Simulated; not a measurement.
# C4O4Ru: where a starting geometry ends

The starting geometry of this gas-phase singlet was optimised with GFN2-xTB.

```yaml
atoms:
  - { symbol: C, position_ang: [-1.2101, -0.9685, 0.7699] }
  - { symbol: C, position_ang: [1.2106, -1.5006, -2.0891] }
  - { symbol: C, position_ang: [1.5406, -2.5589, 0.6508] }
  - { symbol: C, position_ang: [1.3246, 0.7300, -0.1433] }
  - { symbol: O, position_ang: [-0.3991, -0.7086, 1.5362] }
  - { symbol: O, position_ang: [1.5458, -1.7385, -3.1540] }
  - { symbol: O, position_ang: [0.6102, -3.1580, 0.3223] }
  - { symbol: O, position_ang: [0.3493, 0.9901, -0.7033] }
  - { symbol: Ru, position_ang: [0.4237, -1.1470, -0.4358] }
```

Task: Predict what it relaxes into with PBE0-D4/def2-SVP.

Result: A bond breaks, giving a structure given below by its coordinates. Distances that change by over a tenth: C3–Ru9 (2.10 → 2.43 Å), C4–Ru9 (2.10 → 2.43 Å). Contacts that open: O5–Ru9 (2.18 → 3.01 Å).

The energy falls by 1.53 eV over 24 steps:

```
step  E − E(last) (eV)
   1             1.526
   4             1.030
   6             0.985
   9             0.893
  11             0.678
  14             0.251
  16             0.020
  19             0.001
  21             0.000
  24             0.000
```

Final geometry (Å):

```yaml
atoms:
  - { symbol: C, position_ang: [-1.2260, -1.0887, 0.2524] }
  - { symbol: C, position_ang: [0.2333, -1.4718, -1.7308] }
  - { symbol: C, position_ang: [2.5941, -2.3532, 0.4857] }
  - { symbol: C, position_ang: [2.4076, 0.5924, -0.2488] }
  - { symbol: O, position_ang: [-2.3507, -1.1090, 0.4804] }
  - { symbol: O, position_ang: [0.0491, -1.7525, -2.8323] }
  - { symbol: O, position_ang: [1.6664, -3.0009, 0.7083] }
  - { symbol: O, position_ang: [1.4048, 1.1575, -0.3241] }
  - { symbol: Ru, position_ang: [0.6170, -1.0338, -0.0370] }
```

The end wasn't checked by frequencies. Atoms past krypton carry core potentials, without spin–orbit terms. Run with an electronic-structure code, 2.1 min on 2 threads of Arm Neoverse V1 (shared host).
